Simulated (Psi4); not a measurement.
CH4Al (SMILES [CH3][AlH]), doublet, at a GFN2-xTB geometry (such geometries of metal compounds can be far from the true shape) (the spin is typed, not shown lowest).

Psi4 was given this input:
```
memory 2 GB

molecule {
0 2
  Al   -0.25938545   -0.75214375   -0.12018737
  C     0.48446229    1.07227152    0.27095453
  H     0.30438004    1.37560530    1.30985890
  H     0.05669362    1.85748580   -0.36295771
  H     1.57107571    1.10460145    0.12062044
  H    -1.46691236   -0.99345282   -1.13081309
}

set basis def2-tzvp
set reference uhf
set freeze_core true

energy('mp2')
print_variables()
```

### Question
What nuclear repulsion energy does Psi4 1.11 with MP2/def2-TZVP give?

### Answer
43.7426 Eh

### Question
What SCF-reference <S^2> does MP2/def2-TZVP give?

### Answer
0.754

The <S^2> belongs to the state on which the SCF converged, which isn't shown to be the lowest. The nuclear repulsion energy follows from the geometry alone, whatever the method, basis or state.
